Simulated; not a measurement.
`C[SiH2][Se]C` + `O[SiH2]OP` → `C[SiH2]OP` + `C[Se][SiH2]O`  (redistribution)

Calculated with an electronic-structure code (gas phase, PBE0-D4/def2-TZVP geometries, no zero-point term in ΔE). CBS: MP2 limit from def2 TZ/QZ plus the TZ coupled-cluster correction, frozen cores. DFT in def2-TZVPP. B3LYP here is the variant with VWN-RPA as its local correlation; programs differ in this. For Se outer-core shells are correlated without core-valence functions, which leaves a few kJ/mol of doubt a bond. Scalar relativity is left out up to krypton. One conformer a species, not always the lowest.

```csv
level,ΔE (kcal/mol),difference from CCSD(T)/CBS
PBE-D4,3.5,-0.4
PBE0-D4,3.7,-0.2
ωB97X-V,3.7,-0.2
ωB97M-V,3.7,-0.2
B2PLYP,3.8,-0.1
PBE,3.5,-0.4
r2SCAN,3.7,-0.2
PBE0,3.7,-0.2
B3LYP,3.5,-0.4
HF/def2-TZVPP,3.8,-0.1
SCS-MP2/def2-TZVPP,4.1,0.2
CCSD/def2-TZVPP,4.1,0.2
CCSD(T)/def2-TZVPP,4.1,0.2
SCS-MP2/def2-QZVPP,4.0,0.1
MP2/CBS(def2),4.0,0.1
CCSD/CBS(def2),3.9,0.0
CCSD(T)/CBS,3.9,0
```

Largest T1 diagnostic among the species: 0.013.

CCSD(T)/CBS has its own doubt, a few kJ/mol and more with outer-core shells, so smaller differences from it don't rank the levels.

Wall-clock times of runs on species here (9 to 12 atoms): PBE-D4/def2-TZVPP single point (4 runs), 2 to 3.5 s each; PBE0-D4/def2-TZVP vibrational analysis (2 runs), 1.9 to 2.3 min each. They ran on 2 to 4 threads of Arm Neoverse V1 or Arm Neoverse V2 (where recorded). Some hosts were shared, so the times are rough. The program was a development build.
